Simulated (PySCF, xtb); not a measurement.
C3H10Si2, SMILES [SiH3][C@H]1C[C@@H]1[SiH3].

Coordinates come from a ωB97X-D3(BJ)/def2-SVP optimisation. The structure was generated by enumeration; whether it is a known compound was not checked.

The numbers are results of C-PCM-PBE0/def2-SVP in PySCF, not measurements.

The values are the electrostatic part of the solvation free energy, E(continuum) − E(gas) at the gas-phase geometry, in a cavity of scaled van der Waals radii (PySCF's table); cavitation and dispersion terms are not included. In vacuum the orbital gap is 9.27 eV. The dipole moment in vacuum is 0.49 D.

Computed values in water (ε = 78.36), toluene (ε = 2.37), tetrahydrofuran (ε = 7.43):
```csv
solvent,ε,ΔG(elec) (kcal/mol),dipole (D),gap (eV)
water,78.36,-1.1,0.64,9.27
toluene,2.37,-0.6,0.57,9.27
tetrahydrofuran,7.43,-0.9,0.62,9.27
```

For comparison, GFN2-xTB/ALPB(water) (xtb, at the GFN2-xTB geometry, all terms of that model) gives 0.8 kcal/mol.
